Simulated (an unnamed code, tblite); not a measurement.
Cost and result up the ladder for closo-2,3-C2B3 (C2H5B3) (10 atoms). Charge 0, multiplicity 1. Geometry: PBE0-D4/def2-SVP.

```xyz
10

C    -0.4688    0.6748    0.3534
C    -0.3232   -0.8175   -0.1635
B     0.3319   -0.3679    1.1561
B    -0.3021    0.3816   -1.1860
B     1.0315    0.1971   -0.2789
H    -1.2159    1.3663    0.7428
H    -0.9147   -1.7184   -0.3258
H     0.5244   -0.7356    2.2714
H    -0.8744    0.6732   -2.1895
H     2.2113    0.3464   -0.3800
```

The unnamed code on 4 threads of AMD EPYC 9R45 on a shared host; xTB runs through tblite on one thread. Times are rough, summed over both states, and most runs start from the orbitals of an earlier one. PBE0-D4/def2-TZVP serves as the yardstick here, not as an exact answer. The other state is a triplet.

The xTB rows come from tblite.

xTB has no spin-polarisation term.

| level | functions | vertical triplet (eV) | difference from PBE0-D4/def2-TZVP (eV) |
| --- | --- | --- | --- |
| PBE0-D4/def2-TZVP | 185 | 4.12 | 0.00 |
| PBE-D4/def2-TZVP (with forces) | 185 | 4.14 | 0.02 |
| r2SCAN-D4/def2-TZVP | 185 | 3.99 | -0.13 |
| GFN1-xTB | 30 | 4.29 | 0.17 |
| GFN2-xTB | 25 | 4.22 | 0.10 |

**Question.** Estimate how long each takes.

**Answer.** PBE-D4/def2-TZVP (with forces) 1.9 s; PBE0-D4/def2-TZVP 2.1 s; r2SCAN-D4/def2-TZVP 2.6 s. On shared hardware such times vary by a factor of up to 3.

Timing: on AMD EPYC 9R45, r2SCAN-D4/def2-TZVP single point in the unnamed code (2 runs), 0.9 to 1.8 s each on 4 threads. The machines were shared, so the times are rough. The unnamed code was a development build.
